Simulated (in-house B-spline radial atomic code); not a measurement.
Spin-orbit splittings of orbital energies (j = l + 1/2 less j = l - 1/2) and ratios of mean radii (lower j over upper j) along the 40-electron series, configuration [Kr] 4d4. Computed with a radial B-spline atomic code at the basis-set limit: Dirac-Hartree-Fock, average of the configuration, finite nuclei.

| ion | Z | splitting of 4p (eV) | radius ratio of 4p | splitting of 3p (eV) | radius ratio of 3p | splitting of 3d (eV) | radius ratio of 3d |
| --- | --- | --- | --- | --- | --- | --- | --- |
| Os36+ | 76 | 103.72 | 0.94727 | 346.64 | 0.92741 | 74.355 | 0.97509 |
| Ir37+ | 77 | 111.44 | 0.9458 | 370.04 | 0.92532 | 79.22 | 0.97441 |
| Pt38+ | 78 | 119.61 | 0.94429 | 394.74 | 0.92319 | 84.324 | 0.97372 |
| Au39+ | 79 | 128.27 | 0.94274 | 420.8 | 0.92101 | 89.675 | 0.97303 |
| Hg40+ | 80 | 137.43 | 0.94116 | 448.29 | 0.91879 | 95.28 | 0.97232 |
| Tl41+ | 81 | 147.11 | 0.93954 | 477.26 | 0.91651 | 101.15 | 0.9716 |
| Pb42+ | 82 | 157.34 | 0.93789 | 507.8 | 0.91419 | 107.29 | 0.97087 |
| Bi43+ | 83 | 168.15 | 0.93619 | 539.97 | 0.91182 | 113.71 | 0.97013 |
| Po44+ | 84 | 179.57 | 0.93446 | 573.86 | 0.90939 | 120.42 | 0.96938 |
| At45+ | 85 | 191.62 | 0.93268 | 609.54 | 0.90692 | 127.43 | 0.96861 |
| Rn46+ | 86 | 204.33 | 0.93087 | 647.09 | 0.90439 | 134.74 | 0.96784 |
| Fr47+ | 87 | 217.75 | 0.92901 | 686.62 | 0.9018 | 142.38 | 0.96706 |
| Ra48+ | 88 | 231.89 | 0.92711 | 728.22 | 0.89915 | 150.33 | 0.96626 |
| Ac49+ | 89 | 246.81 | 0.92517 | 772 | 0.89645 | 158.63 | 0.96546 |
| Th50+ | 90 | 262.52 | 0.92318 | 818.01 | 0.89369 | 167.27 | 0.96464 |
| Pa51+ | 91 | 279.08 | 0.92114 | 866.45 | 0.89086 | 176.27 | 0.96382 |
| U52+ | 92 | 296.52 | 0.91905 | 917.33 | 0.88798 | 185.63 | 0.96298 |
| Np53+ | 93 | 314.9 | 0.91691 | 970.9 | 0.88502 | 195.37 | 0.96213 |

With what power of Z does the column «splitting of 3d (eV)» change over this range?

A fit of the logarithm of its size against log Z from Z = 76 to 93 has slope 4.78. An unscreened hydrogenic electron would give 4 at low Z; screening and relativity both raise the apparent power.

Run times: 18 timed runs behind this took 0.49 to 1.1 s of wall time each (median 0.66 s), on one thread (processor not recorded).
